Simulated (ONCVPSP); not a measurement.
# americium: excitation energies, all-electron against ONCV

ONCVPSP 4.0.1 input, shortened (lines: element, Z, core and valence counts, functional; n l f; lmax; l rc ep ncon nbas qcut; lloc lpopt rc5 dvloc0; l nproj debl; icmod fcfact rcfact), LDA (Perdew-Zunger), scalar-relativistic:

```
  Am 95.00   13    4        3      upf
    1    0    2.00
    2    0    2.00
    2    1    6.00
    3    0    2.00
    3    1    6.00
    3    2   10.00
    4    0    2.00
    4    1    6.00
    4    2   10.00
    4    3   14.00
    5    0    2.00
    5    1    6.00
    5    2   10.00
    5    3    7.00
    6    0    2.00
    6    1    6.00
    7    0    1.50
    3
    0    2.20    0.00    4    7    6.50
    1    2.80    0.00    4    8    3.80
    2    2.70    0.09    4    7    3.80
    3    1.00    0.00    4    9   12.30
    4    5    0.60    2.00
    0    2    0.60
    1    1    3.50
    2    2    3.90
    3    2    2.00
    0    0.00    0.00
```

In the d channel the program set the typed energies aside and used 0.050, 3.950 Ha.

Energies are relative to the spin-unpolarised reference configuration 5f7 6s2 6p6 7s1.5; without spin polarisation the order of configurations can differ from experiment. Not all tests gave a result: 1 of 4 tests not solved or not reliable.

| valence configuration | charge | ΔE all-electron (eV) | error AE − PS (meV) |
| --- | --- | --- | --- |
| 5f7 6s2 6p6 7s2 | 0 | -2.665 | +1.8 |
| 5f7 6s2 6p6 7s1 | +1 | 3.982 | -3.2 |
| 5f7 6s2 6p6 7s0 | +2 | 16.121 | -12 |

Levels in the configuration 5f7 6s2 6p6 7s0:

| level | all-electron (eV) | pseudo (eV) |
| --- | --- | --- |
| 5f | -16.294 | -16.265 |
| 6s | -64.828 | -64.804 |
| 6p | -36.730 | -36.712 |

Note: ghosts flagged at negative energy: s at -1300.9 eV, s at -239.9 eV, p at -806.6 eV, p at -40.6 eV, d at -319.2 eV; no localised positive-energy state flagged. A true bound ghost makes a file unfit for plane-wave use.

The ONCVPSP run behind this needed 5.3 s on one thread (processor not recorded).
